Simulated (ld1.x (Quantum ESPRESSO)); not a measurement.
**Plane-wave convergence, PAW potential for C (Z = 6)**

```json
{"Element": "C (Z = 6)", "Generator": "ld1.x (Quantum ESPRESSO) 7.5", "Type": "PAW", "Functional": "LDA (PZ)", "Relativity": "scalar-relativistic", "Frozen core": "[He]", "Valence charge": "4", "Reference configuration": "2s1.75 2p2.25", "Partial waves": "2s (bound): rcut 0.75, rcutus 1.05 bohr; 2s channel at -0.6 Ry: rcut 0.75, rcutus 1.05 bohr; 2p (bound): rcut 1.85, rcutus 2.30 bohr; 2p channel at 3.1 Ry: rcut 1.85, rcutus 2.30 bohr", "Local potential": "all-electron potential smoothed inside 0.80 bohr (lloc = -1)", "Core correction": "Bessel-smoothed model core inside 0.65 bohr", "Augmentation charge": "PSQ, inside the norm-conserving radii"}
```

The pseudo-atom Hamiltonian at the reference potential is diagonalised in spherical Bessel functions j_l(qr) that vanish at 20 bohr, with q² up to the cutoff. All-electron valence levels (Ry): 2s -1.0113, 2p -0.4062.

How do the lowest levels (Ry) of each channel move with the cutoff, and are there ghosts?

| cutoff (Ry) | s #1 | p #1 | p #2 | d #1 | d #2 | f #1 | f #2 | Σ f·Δε (mRy) |
| --- | --- | --- | --- | --- | --- | --- | --- | --- |
| 8 | -0.9916 | -0.3532 | 0.0352 | 0.0738 | 0.1737 | 0.1177 | 0.2542 | 153.7 |
| 10 | -0.9921 | -0.3933 | 0.0343 | 0.0738 | 0.1736 | 0.1177 | 0.2542 | 62.6 |
| 15 | -0.9976 | -0.4060 | 0.0341 | 0.0738 | 0.1736 | 0.1177 | 0.2542 | 24.4 |
| 18 | -1.0030 | -0.4060 | 0.0341 | 0.0738 | 0.1736 | 0.1177 | 0.2542 | 14.8 |
| 25 | -1.0083 | -0.4062 | 0.0341 | 0.0738 | 0.1736 | 0.1177 | 0.2542 | 5.3 |
| 30 | -1.0102 | -0.4062 | 0.0341 | 0.0738 | 0.1736 | 0.1177 | 0.2542 | 1.9 |
| 40 | -1.0111 | -0.4062 | 0.0341 | 0.0738 | 0.1736 | 0.1177 | 0.2542 | 0.3 |
| 45 | -1.0111 | -0.4062 | 0.0341 | 0.0738 | 0.1736 | 0.1177 | 0.2542 | 0.3 |
| 400 | -1.0113 | -0.4062 | 0.0341 | 0.0738 | 0.1736 | 0.1177 | 0.2542 | 0.0 |

Result: no extra level below or beside the all-electron valence levels (s, p, d, f tested); 10 mRy is reached at 21 Ry and 1 mRy at 35 Ry.

Run time: the run behind this needed 1.3 s (wall time) on one thread (processor not recorded).
